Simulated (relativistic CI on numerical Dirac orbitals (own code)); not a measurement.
Forbidden lines of Bk⁷²⁺

These numbers are calculated, not measured: Dirac-Coulomb-Breit CI, KLI orbitals optimised for each configuration, a model potential for QED, unscaled Slater integrals (own radial code, finite nucleus).

Configuration list (outside the closed core [Ne]): 3s2 3p6 3d7, 3s2 3p5 3d8, 3s2 3p4 3d9, 3s 3p6 3d8, 3p6 3d9, 3s 3p5 3d9, 3s2 3p6 3d6 4s, 3s2 3p6 3d6 4p, 3s2 3p4 3d8 4s, 3s2 3p6 3d6 4d, 3s2 3p5 3d7 4s, 3s2 3p4 3d8 4p, 3s2 3p6 3d6 4f, 3s2 3p5 3d7 4p, 3s2 3p6 3d5 4s2, 3s 3p6 3d7 4s. Levels of other configurations are missing.

| λ vac (Å) | Lower | Upper | Type | A (s⁻¹) | log gf |
| --- | --- | --- | --- | --- | --- |
| 3.5687 | 3s2 3p6 3d7 4F_9/2 [1] | 3s2 3p6 3d6 4s 6D_9/2 [133] | E2 | 2.15e+10 | -3.39 |
| 3.5691 | 3s2 3p6 3d7 4F_9/2 [1] | 3s2 3p6 3d6 4s 6D_7/2 [132] | E2 | 3.19e+09 | -4.31 |
| 3.5891 | 3s2 3p6 3d7 2P_3/2 [2] | 3s2 3p6 3d6 4s 6D_7/2 [132] | E2 | 3.48e+09 | -4.27 |
| 3.6012 | 3s2 3p6 3d7 2D_5/2 [3] | 3s2 3p6 3d6 4s 6D_7/2 [132] | E2 | 3.00e+09 | -4.33 |
| 3.8202 | 3s2 3p6 3d7 4F_9/2 [1] | 3s2 3p6 3d6 4s 4P_5/2 [117] | E2 | 5.36e+10 | -3.15 |
| 3.8203 | 3s2 3p6 3d7 2D_5/2 [3] | 3s2 3p6 3d6 4s 4P_1/2 [119] | E2 | 9.98e+10 | -3.36 |
| 3.8304 | 3s2 3p6 3d7 4F_9/2 [1] | 3s2 3p6 3d6 4s 2F_7/2 [116] | E2 | 8.23e+10 | -2.84 |
| 3.8362 | 3s2 3p6 3d7 4F_9/2 [1] | 3s2 3p6 3d6 4s 4F_9/2 [115] | E2 | 5.12e+10 | -2.95 |
| 3.8398 | 3s2 3p6 3d7 2P_3/2 [2] | 3s2 3p6 3d6 4s 2D_3/2 [118] | E2 | 8.97e+10 | -3.10 |
| 3.8402 | 3s2 3p6 3d7 4F_7/2 [4] | 3s2 3p6 3d6 4s 6D_7/2 [132] | E2 | 7.80e+09 | -3.86 |
| 3.8432 | 3s2 3p6 3d7 2P_3/2 [2] | 3s2 3p6 3d6 4s 4P_5/2 [117] | E2 | 1.06e+10 | -3.85 |
| 3.8496 | 3s2 3p6 3d7 4F_9/2 [5] | 3s2 3p6 3d6 4s 6D_7/2 [132] | E2 | 4.71e+09 | -4.08 |
| 3.8534 | 3s2 3p6 3d7 2P_3/2 [2] | 3s2 3p6 3d6 4s 2F_7/2 [116] | E2 | 2.09e+10 | -3.43 |
| 3.8537 | 3s2 3p6 3d7 2D_5/2 [3] | 3s2 3p6 3d6 4s 2D_3/2 [118] | E2 | 4.19e+10 | -3.43 |
| 3.8571 | 3s2 3p6 3d7 2D_5/2 [3] | 3s2 3p6 3d6 4s 4P_5/2 [117] | E2 | 1.28e+10 | -3.77 |
| 3.8625 | 3s2 3p6 3d7 4P_5/2 [7] | 3s2 3p6 3d6 4s 6D_7/2 [132] | E2 | 1.55e+10 | -3.56 |
| 3.8675 | 3s2 3p6 3d7 2D_5/2 [3] | 3s2 3p6 3d6 4s 2F_7/2 [116] | E2 | 4.83e+10 | -3.06 |
| 3.8734 | 3s2 3p6 3d7 2D_5/2 [3] | 3s2 3p6 3d6 4s 4F_9/2 [115] | E2 | 4.78e+09 | -3.97 |
| 3.8846 | 3s2 3p6 3d7 2F_5/2 [11] | 3s2 3p6 3d6 4s 6D_7/2 [132] | E2 | 2.02e+09 | -4.44 |
| 50.543 | 3s2 3p6 3d7 4F_9/2 [1] | 3s2 3p6 3d7 4F_7/2 [4] | M1 | 1.75e+08 | -3.27 |

Terms are leading LS components. Brackets give the number of a level in order of energy, since labels repeat. The list gives strong lines, with weight on those to low levels, among the lowest 200 of 2750 levels, so that lines to higher ones, which can be the strongest, are missing. Levels whose partners in the same complex of configurations lie outside the list can be far off, and so can their lines. Rates are taken at the computed energies, electric ones in the length gauge.

At this charge energies of transitions that change n are usually good to better than 1 %, and those within a shell (Δn = 0) to a few per cent.

LS names give the leading component of a level, which can be under half, so a name can repeat, a term be missing and a line seem to break the LS rules.

Time and hardware: the run behind this took 1 s (wall time) on one thread (processor not recorded).
